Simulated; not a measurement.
Reactions of C₂H₇AlBClO (`[CH3][Al]([CH3])[O]BCl`).

Computed with an electronic-structure code on PBE0-D4/def2-TZVP structures; ΔE is electronic, products minus reactants. CBS: MP2 limit from def2 TZ/QZ plus the TZ coupled-cluster correction, frozen cores. This one scheme is used for every species. Functionals use def2-TZVPP. Elements past krypton have def2 core potentials. For Se, Te outer-core shells are correlated without core-valence functions, which leaves a few kJ/mol of doubt a bond. Scalar relativity is left out up to krypton. One conformer a species, not always the lowest. Close contacts that the SMILES don't draw, and that count in the energies: Cl···Al 2.55 Å in `[CH3][Al]([CH3])[O]BCl`.

| reaction | PBE0-D4 (kJ/mol) | CCSD(T)/CBS(def2) (kJ/mol) |
| --- | --- | --- |
| `[CH3][Al]([CH3])[O]BCl` + `OB(O)S` → `[CH3][Al]([CH3])[S]B(O)O` + `OBCl` | 35 | 43 |
| `[CH3][Al]([CH3])[O]BCl` + `CC(O)F` → `CC(O)(F)BCl` + `[CH3][Al]([CH3])[OH]` | 186 | 185 |
| `[CH3][Al]([CH3])[O]BCl` + H₂Se → `ClB[SeH]` + `[CH3][Al]([CH3])[OH]` | 87 | 87 |
| `[CH3][Al]([CH3])[O]BCl` + `CCNC` → `CCN(C)BCl` + `[CH3][Al]([CH3])[OH]` | 15 | 12 |
| `[CH3][Al]([CH3])[O]BCl` + `OB(O)O` → `[CH3][Al]([CH3])[O]B(O)O` + `OBCl` | 15 | 14 |
| `[CH3][Al]([CH3])[O]BCl` + CH₄ → `[CH3][AlH][CH3]` + `COBCl` | 265 | 273 |
| `[CH3][Al]([CH3])[O]BCl` + `N=C=O` → `O=C=NBCl` + `[CH3][Al]([CH3])[OH]` | 56 | 58 |
| `[CH3][Al]([CH3])[O]BCl` + H₂Te → `ClB[TeH]` + `[CH3][Al]([CH3])[OH]` | 101 | 100 |
| `[CH3][Al]([CH3])[O]BCl` + `C#C` → `C#[C][Al]([CH3])[CH3]` + `OBCl` | 91 | 97 |
| `[CH3][Al]([CH3])[O]BCl` + `OCC(F)(F)F` → `FC(F)(F)COBCl` + `[CH3][Al]([CH3])[OH]` | 33 | 31 |

Largest T1 diagnostic: 0.018, for `N=C=O`.

Wall-clock times of runs on species here (3 to 15 atoms): PBE0-D4/def2-TZVPP single point (24 runs), 0.25 to 20 s each on 2 to 4 threads, plus one NVIDIA H100 GPU for 5 of the runs; PBE0-D4/def2-TZVP vibrational analysis (17 runs), 1.5 s to 4.7 min each on 2 to 4 threads. They ran on various AMD EPYC, Arm Neoverse and Intel Xeon processors (where recorded). Some hosts and some GPUs were shared, so the times are rough. The program was a development build.
